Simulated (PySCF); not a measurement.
C₃H₈SSi.
Atom-mapped SMILES: `[CH2:1]=[CH:2][CH2:3][SiH2:4][SH:5]` (hydrogens: H6, H7 on C1; H8 on C2; H9, H10 on C3; H11, H12 on Si4; H13 on S5)

Computed by this run: PySCF, PBE0-D3(BJ)/def2-SVP geometry optimisation, gas phase; density fitting, grid level 1; the optimiser is geomeTRIC in internal coordinates, started from a GFN2-xTB structure with every atom displaced at random (about 0.01 Å).

Step 0: E = -21935.5551 eV
```
atom  x, y, z in Å  |  force x, y, z in eV/Å
C1     -1.0666    1.5272    0.5729   -0.918   2.286  -0.348
C2     -1.1438    0.3498    0.0101    0.467  -1.493  -0.039
C3     -0.4488   -0.8466    0.5246    1.442   0.452   0.301
Si4     1.1814   -1.1983   -0.4920   -1.356   1.004   0.694
S5      2.4079    0.5259   -0.3796    0.510   0.463   0.196
H6     -0.5564    1.7327    1.4865    0.593  -0.065   0.954
H7     -1.5845    2.4000    0.1439    0.125  -0.221  -0.006
H8     -1.6728    0.2118   -0.9139   -0.520   0.055  -0.725
H9     -1.0800   -1.7107    0.4962   -0.617  -1.039  -0.171
H10    -0.1606   -0.6966    1.5892    0.055  -0.084  -0.354
H11     1.9061   -2.2978    0.0951    0.502  -0.825   0.263
H12     0.8194   -1.4274   -1.8841   -0.198  -0.373  -0.661
H13     1.4044    1.4060   -0.1349   -0.086  -0.161  -0.103
```

Step 1: E = -21935.7677 eV
```
atom  x, y, z in Å  |  force x, y, z in eV/Å
C1     -1.1248    1.5749    0.6199    0.112  -0.094   0.109
C2     -1.1355    0.3745    0.0283   -0.033   0.080  -0.152
C3     -0.4251   -0.8360    0.5232    0.005  -0.263  -0.034
Si4     1.1768   -1.1784   -0.4581   -0.112   0.022   0.074
S5      2.4679    0.5291   -0.2714   -0.127  -0.022  -0.022
H6     -0.6151    1.7365    1.5785   -0.038  -0.014  -0.086
H7     -1.6336    2.4305    0.1759   -0.066   0.076  -0.036
H8     -1.6630    0.2741   -0.9327    0.043  -0.021   0.091
H9     -1.0642   -1.7400    0.4446    0.116   0.143  -0.039
H10    -0.1467   -0.7243    1.5826    0.053   0.002   0.029
H11     1.9208   -2.3477    0.0973   -0.015   0.032   0.040
H12     0.8326   -1.4968   -1.8804   -0.018   0.069   0.022
H13     1.4154    1.3797   -0.3938    0.081  -0.011   0.002
```

**Question.** Estimate the geometry and energy of step 2. (The exact step hangs on the optimiser's Hessian estimate; all steps are aligned on step 1, rigid shifts and turns removed.)

**Answer.** E = -21935.7732 eV, largest force 0.088 eV/Å
```
atom  x, y, z in Å  |  force x, y, z in eV/Å
C1     -1.1168    1.5723    0.6103    0.012  -0.003   0.005
C2     -1.1307    0.3687    0.0263   -0.025   0.035  -0.030
C3     -0.4225   -0.8424    0.5260   -0.019  -0.063   0.058
Si4     1.1657   -1.1740   -0.4536    0.020   0.002  -0.014
S5      2.4596    0.5277   -0.2619   -0.004  -0.024   0.002
H6     -0.5987    1.7400    1.5605   -0.012   0.000  -0.001
H7     -1.6374    2.4253    0.1674    0.011  -0.009  -0.003
H8     -1.6620    0.2601   -0.9286   -0.010  -0.020   0.016
H9     -1.0567   -1.7430    0.4398    0.014   0.023  -0.019
H10    -0.1371   -0.7349    1.5854   -0.004   0.011  -0.009
H11     1.9066   -2.3449    0.1001    0.010   0.014   0.013
H12     0.8128   -1.4721   -1.8763   -0.004   0.031  -0.005
H13     1.4227    1.3932   -0.3814    0.012   0.002  -0.012
```

The energy changes by -0.0055 eV. The first-order estimate −F·Δx gives -0.0100 eV and the mean of the old and new forces, exact on a quadratic surface, -0.0055 eV. The step makes an angle of 70° with the force vector and moves no atom by more than 0.032 Å.

What follows is the cost of the whole optimisation. Hardware: an Arm Neoverse N1 with one thread, no GPU (shared host). Cost: 96 s, 0.52 GiB resident at most.
